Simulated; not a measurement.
H I, configuration 1s0.5 2s0.5 (fractional occupations, a model configuration).

Method: scalar-relativistic Kohn-Sham, PBEsol, spin-polarised, spherical densities, point nucleus; open shells are filled with parallel spins first; computed with a radial shooting solver on a logarithmic mesh with Libxc functionals.

Energy parts (eV):
| part | energy |
|---|---|
| total | -9.000 |
| kinetic | 8.899 |
| electron-nucleus | -17.311 |
| Hartree | 3.920 |
| exchange-correlation | -4.508 |

Orbitals (lengths in bohr, moments of r in powers of bohr; r(max) is where P^2 peaks):
| orbital | occ. | eigenvalue (eV) | r(max) | <r^2> | <r^4> | <1/r> |
|---|---|---|---|---|---|---|
| 1s up | 0.5 | -11.3486 | 0.9253 | 2.586 | 17.40 | 1.079 |
| 2s up | 0.5 | -1.3876 | 6.182 | 57.01 | 5287 | 0.1931 |
| 2p up | 0 | -1.0064 | 6.093 | 58.04 | 6091 | 0.1782 |

The highest occupied level is 2s up at -1.388 eV. Summed over all electrons, <r^2> = 29.80 bohr^2, which gives a Langevin (diamagnetic) susceptibility term of -23.6 x 10^-6 cm^3/mol. The density falls to 0.001 e/bohr^3 at r = 2.47 bohr. Spin moment in Bohr magnetons: 1.

Cost: the calculation behind this took 0.08 s of wall time on one thread (processor not recorded).
